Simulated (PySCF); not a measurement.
# Core levels of `C[CH]1=[CH2]->[Pt]<-1(<-[PH3])<-[PH3]`, C$_{3}$H$_{12}$P$_{2}$Pt

Geometry:
| atom | x (Å) | y (Å) | z (Å) |
| --- | --- | --- | --- |
| Pt1 | 0.368 | 0.158 | -0.404 |
| P2 | 2.565 | 0.653 | -0.873 |
| H3 | 3.366 | -0.264 | -1.611 |
| H4 | 3.457 | 0.787 | 0.229 |
| H5 | 3.014 | 1.819 | -1.563 |
| P6 | -0.789 | 2.109 | -0.711 |
| H7 | -2.048 | 2.315 | -0.075 |
| H8 | -1.219 | 2.463 | -2.022 |
| H9 | -0.252 | 3.388 | -0.381 |
| C10 | 0.261 | -1.889 | 0.127 |
| C11 | -1.036 | -1.298 | 0.242 |
| C12 | -1.693 | -1.054 | 1.577 |
| H13 | 0.822 | -2.133 | 1.038 |
| H14 | 0.484 | -2.542 | -0.725 |
| H15 | -1.744 | -1.511 | -0.571 |
| H16 | -2.408 | -0.218 | 1.536 |
| H17 | -2.254 | -1.946 | 1.910 |
| H18 | -0.951 | -0.819 | 2.356 |

[PySCF 2.14.0: core levels; PBE0/pcSseg-1 (x2c-TZVPall-2c with s functions decontracted on Pt, pcSseg-1 with s functions decontracted on P), gas phase, Gaussian nuclear model, structure from PBE0-D3(BJ)/def2-SVP]

Spinor energies are not binding energies: they lack relaxation and carry the functional's self-interaction error, while the splittings of deep shells compare well with spectra.

Problem. List the spinor energies −ε of Pt1 between 25 eV and 9 keV with their spin–orbit splittings (2c X2C, spin–orbit coupling included (SNSO)).

Solution. 
| shell | −ε (eV) | splitting (eV) |
| --- | --- | --- |
| 3s | 3255.3 |  |
| 3p1/2 | 2995.8 | 380.92 |
| 3p3/2 | 2614.9 |  |
| 3d3/2 | 2184.6 | 81.83 |
| 3d5/2 | 2102.8 |  |
| 4s | 707.9 |  |
| 4p1/2 | 597.5 | 91.06 |
| 4p3/2 | 506.4 |  |
| 4d3/2 | 325.6 | 17.15 |
| 4d5/2 | 308.5 |  |
| 4f5/2 | 75.90 | 3.40 |
| 4f7/2 | 72.51 |  |
| 5s | 105.92 |  |
| 5p1/2 | 70.13 | 15.09 |
| 5p3/2 | 55.05 |  |

The PySCF run behind this (18 atoms in its input) took 13 min of wall time on one thread of Arm Neoverse V1, with a peak memory of 2.1 GiB. The host was shared with other jobs.
